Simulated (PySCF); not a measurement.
# Telling settings apart by their effects on PBE0/pcSseg-1 results

PySCF (NMR shieldings with GIAOs, density fitting), isolated neutral molecules in closed-shell states, PBE0-D3(BJ)/def2-SVP geometries kept fixed through all settings. All basis functions are spherical. Starting from PBE0/pcSseg-1, one thing was changed at a time: the basis to STO-3G, the basis to 6-311+G(2d,p), the basis to def2-SVP, the basis to 6-31G*.

Changes against PBE0/pcSseg-1 in 4 molecules:

```
         molecule     changed to  mean 13C shielding (ppm)  mean 1H shielding (ppm)  HOMO energy (eV)
           CN1CC1         STO-3G                     +52.4                    +1.67             +2.47
           CN1CC1  6-311+G(2d,p)                      +3.0                    +0.18             -0.09
           CN1CC1       def2-SVP                     +11.5                    +0.20             +0.11
           CN1CC1         6-31G*                     +11.6                    +0.60             +0.22
B[C@@H]1C[C@@H]1C         STO-3G                     +48.8                    +1.49             +1.34
B[C@@H]1C[C@@H]1C  6-311+G(2d,p)                      +2.6                    +0.22             +0.03
B[C@@H]1C[C@@H]1C       def2-SVP                     +11.1                    +0.13             +0.04
B[C@@H]1C[C@@H]1C         6-31G*                     +11.3                    +0.58             +0.22
 B[C@@H]1C[C@H]1C         STO-3G                     +49.5                    +1.36             +1.36
 B[C@@H]1C[C@H]1C  6-311+G(2d,p)                      +2.6                    +0.23             +0.04
 B[C@@H]1C[C@H]1C       def2-SVP                     +11.2                    +0.11             +0.04
 B[C@@H]1C[C@H]1C         6-31G*                     +11.5                    +0.56             +0.23
            BNCCC         STO-3G                     +52.4                    +1.76             +2.02
            BNCCC  6-311+G(2d,p)                      +2.7                    +0.23             +0.02
            BNCCC       def2-SVP                     +11.6                    +0.16             +0.07
            BNCCC         6-31G*                     +12.2                    +0.62             +0.26
```

For `C[C@@H]1CN1` the PBE0/pcSseg-1 run gave mean 13C shielding 159.6 ppm, mean 1H shielding 30.40 ppm, HOMO energy -6.94 eV. The changed runs lost their labels:

```
run  mean 13C shielding (ppm)  mean 1H shielding (ppm)  HOMO energy (eV)
  A                     170.6                    30.64             -6.82
  B                     161.8                    30.61             -7.05
  C                     208.9                    31.90             -4.48
  D                     170.7                    31.05             -6.73
```

Question: Which run belongs to which change?

Answer: A: def2-SVP; B: 6-311+G(2d,p); C: STO-3G; D: 6-31G*.

```tsv
run	change of mean 13C shielding (ppm), here / mean of the others	change of mean 1H shielding (ppm), here / mean of the others	change of HOMO energy (eV), here / mean of the others	next best match
A	+11.0 / +11.3	+0.24 / +0.15	+0.12 / +0.06	6-31G*
B	+2.2 / +2.7	+0.21 / +0.21	-0.11 / 0.00	def2-SVP
C	+49.3 / +50.8	+1.50 / +1.57	+2.46 / +1.80	6-31G*
D	+11.1 / +11.6	+0.65 / +0.59	+0.21 / +0.23	def2-SVP
```

Each run is given to the change whose mean effect on the other molecules lies nearest, every quantity measured in units of its scatter between molecules.

Question: Would one quantity have been enough? Give each run to the change with the nearest mean effect on that quantity alone.

Answer: HOMO energy: 4 of 4 runs rightly; mean 13C shielding: 3 of 4 runs rightly; mean 1H shielding: 3 of 4 runs rightly.

Only sets that this rule tells apart clearly are shown.

Wall time of the runs with 11 to 15 atoms in the input: PBE0/STO-3G NMR shielding (5 runs), 1.4 to 2.2 s each; PBE0/6-31G* NMR shielding (5 runs), 3.5 to 5.9 s each; PBE0/def2-SVP NMR shielding (5 runs), 4.3 to 10 s each; PBE0/pcSseg-1 NMR shielding (5 runs), 5.3 to 11 s each; PBE0/6-311+G(2d,p) NMR shielding (5 runs), 8.4 to 17 s each. They ran on one thread (processor not recorded). This isn't a like-for-like benchmark.
